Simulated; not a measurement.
Reactions of C$_{3}$H$_{5}$BO (`C#CBCO`).

Calculated with an electronic-structure code (gas phase, PBE0-D4/def2-TZVP geometries, no zero-point term in ΔE). CCSD(T)/CBS is the MP2 limit (def2-TZVPP, def2-QZVPP) plus CCSD(T) − MP2 in def2-TZVPP, frozen cores. This one scheme is used for every species. Double bonds are as drawn, so ΔE can hold a change between cis and trans. DFT in def2-TZVPP. For As outer-core shells are correlated without core-valence functions, which leaves a few kJ/mol of doubt a bond. Scalar relativity is left out up to krypton. One conformer a species, not always the lowest. Close contacts that the SMILES don't draw, and that count in the energies: O···B 1.68 Å in `BCO`.

```json
{"reaction": "`C#CBCO` + `B[AsH2]` → `B[AsH]CO` + `BC#C`", "r2SCAN-D4 (kJ/mol)": "49", "PBE0-D4 (kJ/mol)": "49", "CCSD(T)/CBS(def2) (kJ/mol)": "42"}
{"reaction": "`C#CBCO` + H₂O → `OBCO` + `C#C`", "r2SCAN-D4 (kJ/mol)": "-82", "PBE0-D4 (kJ/mol)": "-80", "CCSD(T)/CBS(def2) (kJ/mol)": "-85"}
{"reaction": "`C#CBCO` + `B[SiH2]C` → `C#CB[SiH2]C` + `BCO`", "r2SCAN-D4 (kJ/mol)": "-11", "PBE0-D4 (kJ/mol)": "-8", "CCSD(T)/CBS(def2) (kJ/mol)": "-4"}
{"reaction": "`C#CBCO` + `CBC(O)(F)F` → `C#CBBC` + `OCC(O)(F)F`", "r2SCAN-D4 (kJ/mol)": "7", "PBE0-D4 (kJ/mol)": "6", "CCSD(T)/CBS(def2) (kJ/mol)": "8"}
{"reaction": "`C#CBCO` + `F/C=C/[SiH3]` → `OCB[SiH3]` + `C#C/C=C/F`", "r2SCAN-D4 (kJ/mol)": "93", "PBE0-D4 (kJ/mol)": "87", "CCSD(T)/CBS(def2) (kJ/mol)": "98"}
{"reaction": "`C#CBCO` + `CB(C)O[SiH3]` → `OCBO[SiH3]` + `C#CB(C)C`", "r2SCAN-D4 (kJ/mol)": "9", "PBE0-D4 (kJ/mol)": "8", "CCSD(T)/CBS(def2) (kJ/mol)": "4"}
{"reaction": "`C#CBCO` + H₂S → `C#CS` + `BCO`", "r2SCAN-D4 (kJ/mol)": "101", "PBE0-D4 (kJ/mol)": "100", "CCSD(T)/CBS(def2) (kJ/mol)": "106"}
{"reaction": "`C#CBCO` + `CC(C)(C)O` → `C#CBO` + `CC(C)(C)CO`", "r2SCAN-D4 (kJ/mol)": "-165", "PBE0-D4 (kJ/mol)": "-165", "CCSD(T)/CBS(def2) (kJ/mol)": "-174"}
{"reaction": "`C#CBCO` + `CCOC=O` → `CBCO` + `C#CCOC=O`", "r2SCAN-D4 (kJ/mol)": "54", "PBE0-D4 (kJ/mol)": "50", "CCSD(T)/CBS(def2) (kJ/mol)": "53"}
{"reaction": "`C#CBCO` + `[SiH3]S` → `OCS[SiH3]` + `BC#C`", "r2SCAN-D4 (kJ/mol)": "50", "PBE0-D4 (kJ/mol)": "51", "CCSD(T)/CBS(def2) (kJ/mol)": "49"}
```

Largest T1 diagnostic: 0.015, for `C#CCOC=O`.

Wall-clock times of runs on species here (3 to 18 atoms): PBE0-D4/def2-TZVPP single point (29 runs), 0.2 to 7.5 s each on 2 to 4 threads, plus one NVIDIA H100 GPU for one of the runs; CCSD(T)/def2-QZVPP single point (4 runs), 1.4 s to 2.2 min each on 2 threads; PBE0-D4/def2-TZVP relaxation (29 runs), 0.6 s to 5 min each on 2 to 4 threads, plus one NVIDIA H100 GPU for 2 of the runs; PBE0-D4/def2-TZVP vibrational analysis (20 runs), 0.8 s to 7.4 min each on 2 to 4 threads. They ran on various AMD EPYC, Arm Neoverse and Intel Xeon processors (where recorded). Some hosts and some GPUs were shared with other jobs. The program was a development build.
